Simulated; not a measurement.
CH₆AlOSi (SMILES [CH3][Al][O][SiH3]), doublet, at a GFN2-xTB geometry (such geometries of metal compounds can be far from the true shape) (the spin is typed, not shown lowest); the program with PBE0/6-31G.

This input is right and runs as meant.

Input for the program:
Input:
```yaml
crystal:
  periodic: [false, false, false]
  atoms:
    - {symbol: Al, position_ang: [-0.47071642, -0.07925757, 1.20689107]}
    - {symbol: C, position_ang: [-1.66410251, 1.47606259, 1.74381423]}
    - {symbol: H, position_ang: [-2.00164215, 1.33203176, 2.77333186]}
    - {symbol: H, position_ang: [-2.55433252, 1.55849949, 1.11438695]}
    - {symbol: H, position_ang: [-1.14545289, 2.43761013, 1.69916751]}
    - {symbol: O, position_ang: [0.33501410, -0.36419206, -0.24921911]}
    - {symbol: Si, position_ang: [1.09080080, -0.59200358, -1.68471456]}
    - {symbol: H, position_ang: [0.11964178, -1.23085104, -2.57297953]}
    - {symbol: H, position_ang: [2.24456375, -1.45129890, -1.41839558]}
    - {symbol: H, position_ang: [1.48982672, 0.72956811, -2.16822375]}
basis:
  gaussian:
    orbitals: 6-31G
hamiltonian:
  xc: pbe0
magnetization: {spin_polarized: true, initial_magnetization: 1}
```

It converges to -648.41142 Eh.

Edit:
```diff
   atoms:
-    - {symbol: Al, position_ang: [-0.47071642, -0.07925757, 1.20689107]}
+    - {symbol: Al, position: [-0.47071642, -0.07925757, 1.20689107]}
```

### Question
Predict the outcome of the edited job.

### Answer
position was typed without its unit. The program stops before any SCF cycle: `Error: invalid value for 'crystal.atoms': an atom of a molecule in open space has symbol and position_ang alone`.

Edit:
Input:
```diff
 hamiltonian:
-  xc: pbe0
+  xc: pb0e
 magnetization: {spin_polarized: true, initial_magnetization: 1}
```

### Question
What happens when this is run?

### Answer
The functional is misspelt as pb0e. The program stops before any SCF cycle: `Error: YAML parse error: error: line 18 column 7: hamiltonian.xc: unknown variant 'pb0e', expected one of 'lda', 'lda-pw', 'pw92', 'pbe', 'pbesol', 'rpbe', 'revpbe', 'blyp', 'pbe0', 'revpbe0', 'b3lyp', 'b3lyp5', 'hse06', 'wpbeh', 'hiss', 'lc_wpbe', 'cam_b3lyp'`.

Edit:
```diff
 crystal:
-  periodic: [false, false, false]
+  periodic: [true, true, true]
   atoms:
```

### Question
Predict the outcome of the edited job.

### Answer
periodic was left true beside a Gaussian basis. The program stops before any SCF cycle: `Error: YAML parse error: error: line 2 column 3: crystal: missing field 'lattice' (a structure is typed as 'lattice' and 'atoms', a molecule's as 'atoms' in Å alone, or read from a run's directory, 'checkpoint')`.
